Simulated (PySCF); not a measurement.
# Static response to an electric field

Compound: C4H5N3.
Atom-mapped SMILES: `[H]/[N:1]=[CH:2]\[c:3]1[cH:4][cH:5][nH:6][n:7]1` (hydrogens: H8 on N1; H9 on C2; H10 on C4; H11 on C5; H12 on N6)

Structure used (GFN2-xTB), in Å, numbered top down from 1:
```xyz
12
C4H5N3 angstrom
N     -2.7300   -0.5669    0.0034
C     -1.8228    0.2997   -0.1056
C     -0.3864    0.0876   -0.0279
C      0.6400    1.0533   -0.1471
C      1.8051    0.3460   -0.0007
N      1.4496   -0.9442    0.1898
N      0.1404   -1.1171    0.1762
H     -2.3707   -1.5085    0.1630
H     -2.1340    1.3275   -0.2771
H      0.5231    2.1039   -0.3147
H      2.8304    0.6550   -0.0169
H      2.0564   -1.7371    0.3316
```

Level: CAM-B3LYP/def2-SVPD (PySCF), static field, nuclei fixed, core orbitals frozen in the response. The polarisability tensor in these axes (au):

```
x   90.70  3.77  0.94
y    3.77 67.48 -4.08
z    0.94 -4.08 41.32
```

Q: Give the principal values, the mean and the anisotropy Δα = √{½[(α1 − α2)² + (α2 − α3)² + (α1 − α3)²]}.

A: Principal values 40.65, 67.55 and 91.30 au; mean 66.50 au = 9.85 Å³ = 10.96 × 10⁻⁴⁰ C²·m²/J; Δα = 43.89 au (66 % of the mean).

Q: What is the dipole moment, and where does it point?

A: (5.04, 0.60, 0.06) D, 5.08 D in size, pointing from the negative to the positive side. Measured along this direction, the outermost atoms are N1 at the negative end and H11 at the positive end.

Q: Along which axes do the principal values lie, and how far do the nuclei extend along each?

A: Largest value along (0.99, 0.16, 0.01), where the nuclei span 5.68 Å; middle along (-0.15, 0.98, -0.16), 4.08 Å; least along (-0.03, 0.15, 0.99), 0.00 Å. The response follows the extents in order.

Q: In TDDFT the mean static polarisability is Σ f/ω² over all singlet excitations (ω in hartree). How much of it do the 8 lowest give? Their energies (eV) and oscillator strengths: 4.72, 0.0034; 5.95, 0.2193; 6.10, 0.0659; 6.24, 0.0035; 7.10, 0.0102; 7.32, 0.0030; 7.39, 0.3770; 7.67, 0.1332.

A: They add up to 13.07 au, 19.7 % of the 66.50 au; the largest single term is 5.12 au, from the state at 7.39 eV. Terms in order: 0.11, 4.59, 1.31, 0.07, 0.15, 0.04, 5.12, 1.68 au. Higher excitations give the rest. The strengths listed sum to 0.816.

Q: Molar refractivity from α?

A: Lorentz–Lorenz: R = (4π/3)N_A α = 2.5225 cm³/(mol·Å³) × 9.85 Å³ = 24.9 cm³/mol, in the limit of long wavelengths.

Q: Find the Langevin capture rate constant for NO+ (29.998 u) meeting this molecule (95.048 u), k = 2.342 × 10⁻⁹ cm³/s × √(α in Å³ / reduced mass in u).

A: The reduced mass is 22.80 u, so k = 1.54 × 10⁻⁹ cm³/s. The formula leaves out the permanent dipole, which adds to the capture rate.

The structure is a single GFN2-xTB conformer in the gas phase; no vibrational or solvent corrections.

The TDDFT CAM-B3LYP/def2-SVPD run behind this (12 atoms in its input) took 19 s of wall time on one thread of AMD EPYC 9R45, with a peak memory of 0.77 GiB. The host was shared, so the time is rough.
